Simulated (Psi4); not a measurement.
Input for Psi4:
```
memory 2 GB

molecule mol {
0 2
C     1.268255   -0.686968    0.054276
C     0.070854    0.067688   -0.355768
C    -1.220381   -0.705141    0.015714
O     0.035776    1.377536    0.162533
H     1.923796   -0.307139    0.812966
H     1.476189   -1.640382   -0.387285
H     0.061400    0.203094   -1.449141
H    -2.088076   -0.127157   -0.291308
H    -1.262361   -0.863778    1.091595
H    -1.234941   -1.668954   -0.483606
H     0.125418    1.330557    1.121190
}

set {
  basis sto-3g
  reference uhf
}

energy('mp2')
print_variables()
```

Question: What is the computed total energy (Psi4 with MP2/STO-3G)?

Answer: -190.2374 Eh

Question: What is the computed MP2 correlation energy (MP2/STO-3G)?

Answer: -0.1705 Eh

Question: Give the number of basis functions at the level MP2/STO-3G.

Answer: 27

Question: What is the computed nuclear repulsion energy (MP2/STO-3G)?

Answer: 127.0052 Eh

These values belong to the state on which the SCF converged, which isn't shown to be the lowest.
